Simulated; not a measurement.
Species: the palladium ion Pd4+. Configuration: [Kr] 4d4 5p2 (not the ground configuration). Method: scalar-relativistic Kohn-Sham, B86b exchange with PBE correlation, spin-polarised, spherical densities, finite nucleus; open shells are filled with parallel spins first (spin-orbit coupling, left out, can overturn this in heavy ions); Fermi nuclear charge, rms radius 4.5318 fm; computed with a radial shooting solver on a logarithmic mesh with Libxc functionals.

Normalised radial functions P(r) = r R(r), r in bohr:

r         3d down    4d up
0.002911   0.0001   0.0000
0.003852   0.0002   0.0001
0.005097   0.0004   0.0001
0.006744   0.0008   0.0003
0.008923   0.0018   0.0007
0.01181    0.0038   0.0015
0.01562    0.0083   0.0032
0.02067    0.0175   0.0068
0.02735    0.0363   0.0140
0.03618    0.0733   0.0283
0.04788    0.1427   0.0549
0.06335    0.2652   0.1017
0.08382    0.4643   0.1767
0.1109     0.7536   0.2829
0.1467     1.1137   0.4069
0.1942     1.4672   0.5063
0.2569     1.6825   0.5091
0.3399     1.6310   0.3398
0.4533     1.2789  -0.0340
0.5998     0.7866  -0.5005
0.7936     0.3581  -0.8855
1.05       0.1117  -1.0062
1.389      0.0215  -0.8290
1.838      0.0023  -0.5021
2.432      0.0001  -0.2155
3.218      0.0000  -0.0589
4.258      0.0000  -0.0090
5.634      0.0000  -0.0006
7.455      0.0000  0.0000

3d down: eigenvalue -400.62 eV, 0 radial nodes, <r> = 0.357 bohr, 90 % of the charge inside 0.565 bohr. 4d up: eigenvalue -70.204 eV, 1 radial node at r = 0.444 bohr, <r> = 1.19 bohr, 90 % of the charge inside 1.79 bohr.

The run behind this took 0.2 s on one thread (processor not recorded).
